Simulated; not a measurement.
F₃Ga, charge +1, doublet, at a GFN2-xTB geometry (such geometries of metal compounds can be far from the true shape) (a state made from the parent by changing its charge; the spin is typed, not shown lowest).

Here is a job for the program.
Input:
```yaml
crystal:
  periodic: [false, false, false]
  atoms:
    - {symbol: Ga, position_ang: [-0.00002990, -0.01197992, 0.00514158]}
    - {symbol: F, position_ang: [-1.55495041, -0.93415618, 0.03901092]}
    - {symbol: F, position_ang: [0.00412815, 1.65379032, -0.70977933]}
    - {symbol: F, position_ang: [1.55092526, -0.67836996, 0.65305851]}
basis:
  gaussian:
    orbitals: def2-SVP
hamiltonian:
  xc: b3lyp
total_charge: 1
magnetization: {spin_polarized: true, initial_magnetization: 1}
```

Question: Give the <S^2> at the level B3LYP/def2-SVP.

Answer: 0.757

Question: Give the number of basis functions at the level B3LYP/def2-SVP.

Answer: 74

Question: Estimate the total energy that B3LYP/def2-SVP returns for this input.

Answer: -2223.537967 Ha

Question: Roughly what does it cost on one core?

Answer: roughly 27 core-seconds.
